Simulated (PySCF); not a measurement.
**Polarisability as a sum over states**

Compound: Ag(CO)(CN), C2AgNO (singlet state).
Cartesian coordinates in Å at the PBE0-D3(BJ)/def2-SVP level; atoms count from 1:
```xyz
5
C2AgNO angstrom
Ag     0.0015   -0.0011    0.0042
C      0.1146    0.0870    2.0314
O      0.1766    0.1321    3.1531
C     -0.1122   -0.0872   -2.0137
N     -0.1805   -0.1308   -3.1750
```

Theory: TDDFT CAM-B3LYP/def2-SVPD, vertical, gas phase, core orbitals frozen in the response, def2 core potentials past Kr in PySCF 2.14.0, density-fitted response routines. Spin–orbit coupling is left out.

Computed singlets:

| state | E (eV) | f |
| --- | --- | --- |
| S1 | 4.82 | 0.036 |
| S2 | 4.82 | 0.036 |
| S3 | 5.30 | 0.0000 |
| S4 | 5.35 | 0.0000 |
| S5 | 5.35 | 0.0000 |
| S6 | 5.88 | 0.205 |
| S7 | 6.47 | 0.0000 |
| S8 | 6.47 | 0.0000 |
| S9 | 6.52 | 0.0035 |
| S10 | 6.52 | 0.0035 |

Build the mean polarisability up from these states and compare it with the full response value.

Each state adds f / ΔE² (ΔE in hartree, 27.2114 eV).

| state | f/ΔE² (au) | running sum (au) | running share of α (%) |
| --- | --- | --- | --- |
| S1 | 1.13 | 1.13 | 2.1 |
| S2 | 1.13 | 2.26 | 4.2 |
| S3 | 0.00 | 2.26 | 4.2 |
| S4 | 0.00 | 2.26 | 4.2 |
| S5 | 0.00 | 2.26 | 4.2 |
| S6 | 4.39 | 6.66 | 12.3 |
| S7 | 0.00 | 6.66 | 12.3 |
| S8 | 0.00 | 6.66 | 12.3 |
| S9 | 0.06 | 6.72 | 12.4 |
| S10 | 0.06 | 6.78 | 12.6 |

The full response gives 53.97 au (8.00 Å³), so 47.2 au comes from the higher roots of the same equations.

By how much does the contribution of these states grow at 532 nm?

With ω = 0.0856 hartree each state's term in the mean polarisability goes from f / ΔE² to f / (ΔE² − ω²); the sum over all 10 states goes from 6.78 to 8.30 au, a rise of 1.53 au.

The largest single term belongs to S6, which also has the largest f.

Cost: the TDDFT CAM-B3LYP/def2-SVPD run behind this (5 atoms in its input) needed 45 s of wall time on one thread (processor not recorded).
